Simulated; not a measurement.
Results of a calculation; reference values are marked as such.
Hs3+, 105 electrons, occupied as [Hg] 5f14 6p(1/2: 2, 3/2: 3) 6d5 7s1 (not the ground configuration). Code: a radial shooting solver on a logarithmic mesh with Libxc functionals. Model: Dirac Kohn-Sham, LDA (Slater exchange, Perdew-Wang correlation), spin-unpolarised, spherical densities, point nucleus; open shells fill j = l - 1/2 first.

Unscreened Slater integrals over Kohn-Sham orbitals (cm^-1). Large and small components are both included.

integral,value
"F0(6d5/2,6d5/2)",107850
"F2(6d5/2,6d5/2)",58116
"F4(6d5/2,6d5/2)",39114
"F0(6d5/2,7s1/2)",92337
"G2(6d5/2,7s1/2)",34789
"F0(6d5/2,6d3/2)",110670
"F2(6d5/2,6d3/2)",59442
"G2(6d5/2,6d3/2)",59184
"G4(6d5/2,6d3/2)",39859
"F0(6d5/2,6p3/2)",122270
"F2(6d5/2,6p3/2)",61231
"G1(6d5/2,6p3/2)",70350
"G3(6d5/2,6p3/2)",44315
"F0(7s1/2,7s1/2)",83823
"F0(7s1/2,6d3/2)",93794
"G2(7s1/2,6d3/2)",31481
"F0(7s1/2,6p3/2)",99407
"G1(7s1/2,6p3/2)",15628
"F0(6d3/2,6d3/2)",113800
"F2(6d3/2,6d3/2)",61261
"F0(6d3/2,6p3/2)",126870
"F2(6d3/2,6p3/2)",65307
"G1(6d3/2,6p3/2)",78406
"G3(6d3/2,6p3/2)",49270
"F0(6p3/2,6p3/2)",147430
"F2(6p3/2,6p3/2)",80951

The calculation behind this needed 0.3 s of wall time on one thread (processor not recorded).
